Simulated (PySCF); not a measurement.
CH5N2 (SMILES NC=[NH2+]), charge +1, singlet, at the geometry optimised at the base level. Base run: PBE/6-31G, frequencies in PySCF.

Here is a job for PySCF.
```python
from pyscf import gto, scf, dft
from pyscf.hessian import thermo

mol = gto.Mole()
mol.atom = '''
    N     1.17596427    0.19063914    0.03849473
    C    -0.00472787   -0.40534163    0.15430722
    N    -1.17209955    0.14070018   -0.16463043
    H     1.29465676    1.14210245   -0.31353106
    H     2.02672293   -0.30222615    0.30716993
    H    -0.01663485   -1.42618066    0.54292467
    H    -1.26864987    1.08758568   -0.53527634
    H    -2.03478074   -0.38860679   -0.04418064
'''
mol.basis = '6-31g'
mol.charge = 1
mol.verbose = 3
mol.build()

mf = dft.RKS(mol)
mf.xc = 'pbe'
mf.kernel()
hess = mf.Hessian().kernel()
freq = thermo.harmonic_analysis(mf.mol, hess)
thermo.dump_normal_mode(mf.mol, freq)
th = thermo.thermo(mf, freq['freq_au'], 298.15, 101325)
thermo.dump_thermo(mf.mol, th)
```

Each row names what was changed in the base input (with any setting that the change needs).

| change | lowest frequency (cm⁻¹, imaginary negative) | highest frequency (cm⁻¹) | ZPE (kcal/mol) | G - E (kcal/mol) | S (cal/mol/K) | symmetry number |
|---|---|---|---|---|---|---|
| base | 513 | 3608 | 45.52 | 30.54 | 59.8 | 2 |
| temperature (K) = 400 | 513 | 3608 | 45.52 | 24.21 | 64.4 | 2 |
| geometry = optimised, then displaced by 0.05 Å | -255 | 4070 | 43.63 | 28.28 | 60.6 | 1 |
| rotations projected out = off | -24 | 3608 | 45.54 | 29.11 | 66.6 | 2 |
| geometry = the start, not optimised at this level | 470 | 3702 | 46.09 | 31.11 | 60.1 | 2 |
| isotope = D at atom 4 | 479 | 3607 | 43.41 | - | - | - |
| pressure (Pa) = 1000000 | 513 | 3608 | 45.52 | 31.90 | 55.3 | 2 |
| grids.level = 5 | 513 | 3608 | 45.52 | 30.54 | 59.8 | 2 |
| basis, same geometry = cc-pVDZ | 445 | 3624 | 43.91 | 28.82 | 61.0 | 2 |

Harmonic values, unscaled, for an ideal gas; the base geometry was optimised at the base level, and rows that don't name a geometry use it.
